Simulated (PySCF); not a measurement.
A PySCF script (with the pyscf-properties extension) for the NMR shieldings of `CCC[C@@H](C)[Si@@H](F)Br`, C5H12BrFSi, on a GFN2-xTB geometry:

```python
import basis_set_exchange as bse
import numpy as np
from pyscf import gto, dft
from pyscf.prop import nmr

atoms = """
C     2.729293   -0.267911   -0.243500
C     1.231653   -0.275448   -0.524112
C     0.447316    0.352799    0.625242
C    -1.069174    0.409320    0.405838
C    -1.456821    1.421213   -0.676249
Si   -1.837672   -1.298335    0.093396
F    -3.383923   -1.219702    0.529112
Br   -1.917511   -1.814366   -2.046676
H     2.953602   -0.837719    0.656053
H     3.273914   -0.709082   -1.074247
H     3.086388    0.749494   -0.100197
H     0.907465   -1.308706   -0.673836
H     1.037349    0.269422   -1.449133
H     0.815415    1.369893    0.787486
H     0.650539   -0.213373    1.539131
H    -1.507227    0.766669    1.347184
H    -1.085975    1.125147   -1.655395
H    -2.539773    1.517644   -0.740014
H    -1.045688    2.401102   -0.438413
H    -1.294320   -2.427385    0.815901
"""
names = dict.fromkeys(["C", "Si", "F", "Br", "H"], "pcSseg-1")
basis = {el: gto.basis.parse(bse.get_basis(n, elements=[el], fmt="nwchem")) for el, n in names.items()}
mol = gto.M(atom=atoms, basis=basis, charge=0, verbose=0)
mf = dft.RKS(mol, xc="PBE0")
mf.grids.level = 2
mf.grids.alignment = dft.numint.BLKSIZE   # the property module wants whole blocks of grid points
mf.conv_tol = 1e-9
mf.kernel()

calc = nmr.RKS(mf)   # GIAO
C = mf.mo_coeff
Co = C[:, mf.mo_occ > 0]
resp = mf.gen_response(singlet=True, hermi=2)
def vind(x):   # induced exchange potential for any number of trial vectors
    d = np.einsum("pi,xij,qj->xpq", C, 2 * x.reshape(-1, C.shape[1], Co.shape[1]), Co, optimize=True)
    return np.einsum("xpq,pi,qj->xij", resp(d - d.transpose(0, 2, 1)), C, Co, optimize=True).ravel()
mo1, _ = nmr.rhf.solve_mo1(calc, with_cphf=vind)
sigma = calc.kernel(mo1)
for i, s in enumerate(sigma):   # ppm
    w = np.linalg.eigvalsh((s + s.T) / 2)
    print("%2d %-2s iso %8.1f  s11 %8.1f  s22 %8.1f  s33 %8.1f" % (i, mol.atom_pure_symbol(i), w.mean(), *w))
```

Problem. Give the expected output.

Solution. 
```
 0 C  iso    169.5  s11    157.6  s22    162.0  s33    188.7
 1 C  iso    161.2  s11    148.4  s22    163.9  s33    171.3
 2 C  iso    148.9  s11    134.6  s22    145.6  s33    166.7
 3 C  iso    158.1  s11    142.4  s22    163.6  s33    168.2
 4 C  iso    171.2  s11    155.5  s22    173.2  s33    184.9
 5 Si iso    318.0  s11    281.7  s22    318.2  s33    354.0
 6 F  iso    332.3  s11    282.0  s22    327.6  s33    387.5
 7 Br iso   2554.6  s11   2154.8  s22   2712.7  s33   2796.4
 8 H  iso     30.8  s11     26.5  s22     28.9  s33     37.1
 9 H  iso     30.4  s11     25.4  s22     27.9  s33     37.9
10 H  iso     30.9  s11     26.4  s22     28.9  s33     37.5
11 H  iso     30.8  s11     23.9  s22     31.6  s33     36.9
12 H  iso     30.1  s11     24.9  s22     31.9  s33     33.5
13 H  iso     30.5  s11     25.6  s22     30.2  s33     35.7
14 H  iso     30.0  s11     25.4  s22     29.6  s33     35.0
15 H  iso     30.1  s11     25.8  s22     28.1  s33     36.4
16 H  iso     30.0  s11     26.5  s22     30.2  s33     33.5
17 H  iso     30.3  s11     25.3  s22     28.5  s33     37.1
18 H  iso     30.7  s11     25.9  s22     28.1  s33     38.2
19 H  iso     25.9  s11     22.8  s22     23.2  s33     31.7
```

These numbers come from an equivalent density-fitted implementation of the same equations, which agrees with the script to about 0.01 ppm for H and up to a few tenths of a ppm for heavy atoms, so last digits may differ.

Relativistic effects, spin–orbit coupling among them, are left out; they matter for Br and for the light atoms bonded to it.

Size and cost of the density-fitted run: 227 basis functions, 97 s wall time on 1 thread of an Arm Neoverse N1, shared host; peak memory 0.97 GiB.
